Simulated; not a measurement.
Question: Species: the thorium ion Th89+. Configuration: 1s1 (the NIST ground configuration). Method: Dirac Kohn-Sham, exchange-only PBE, spin-unpolarised, spherical densities, finite nucleus; Fermi nuclear charge, rms radius 5.7848 fm; computed with a radial shooting solver on a logarithmic mesh with Libxc functionals. Some entries of the table are withheld. Estimate them.

orbital,occ.,eigenvalue (eV),<1/r> (bohr^-1)
1s1/2,1,-124609.3,118.7
2s1/2,0,(1),(2)
2p1/2,0,-31904.77,31.62
2p3/2,0,-27872.51,23.69

Answer: 
(1) 2s1/2 eigenvalue (eV): -31962.32
(2) 2s1/2 <1/r> (bohr^-1): 31.60

The run behind this took 0.02 s of wall time on one thread (processor not recorded).
